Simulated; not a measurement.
The numbers below are computed, except where a source is named.
All-electron atom: Md VIII in [Rn] 5f7 7p1 (not the ground configuration). Code: a radial shooting solver on a logarithmic mesh with Libxc functionals. Model: scalar-relativistic Kohn-Sham, r2SCAN, spin-polarised, spherical densities, finite nucleus; open shells are filled with parallel spins first (spin-orbit coupling, left out, can overturn this in heavy ions); meta-GGA in the generalised Kohn-Sham scheme; Fermi nuclear charge, rms radius 5.89 fm (estimated from 0.836 A^(1/3) + 0.57 fm).

Normalised radial functions P(r) = r R(r), r in bohr:

r,6s up,6p up,7p down
0.002329,0.1524,0.0146,0.0075
0.003704,0.1683,0.0293,0.0150
0.00589,0.1553,0.0571,0.0292
0.009368,0.0873,0.1042,0.0534
0.0149,-0.0508,0.1693,0.0867
0.0237,-0.2093,0.2187,0.1119
0.03739,-0.2183,0.1625,0.0830
0.05946,0.0796,-0.0818,-0.0422
0.09457,0.3440,-0.2993,-0.1529
0.1504,-0.1130,0.0171,0.0107
0.2392,-0.4250,0.4128,0.2093
0.3804,0.5028,-0.2541,-0.1398
0.6051,0.2086,-0.4601,-0.1997
0.9623,-1.0977,0.7529,0.4095
1.53,-0.7197,0.9162,0.0365
2.434,-0.0919,0.2220,-0.7259
3.84,-0.0020,0.0112,-0.4142
6.108,0.0000,0.0000,-0.0315

6s up: eigenvalue -173.75 eV, 5 radial nodes at r = 0.0128, 0.0542, 0.140, 0.305, 0.646 bohr, <r> = 1.13 bohr, 90 % of the charge inside 1.59 bohr. 6p up: eigenvalue -126.90 eV, 4 radial nodes at r = 0.0524, 0.148, 0.336, 0.734 bohr, <r> = 1.34 bohr, 90 % of the charge inside 1.88 bohr. 7p down (empty): eigenvalue -53.045 eV, 5 radial nodes at r = 0.0524, 0.148, 0.333, 0.706, 1.56 bohr, <r> = 2.71 bohr, 90 % of the charge inside 3.77 bohr.

The run behind this took 0.4 s on one thread (processor not recorded).
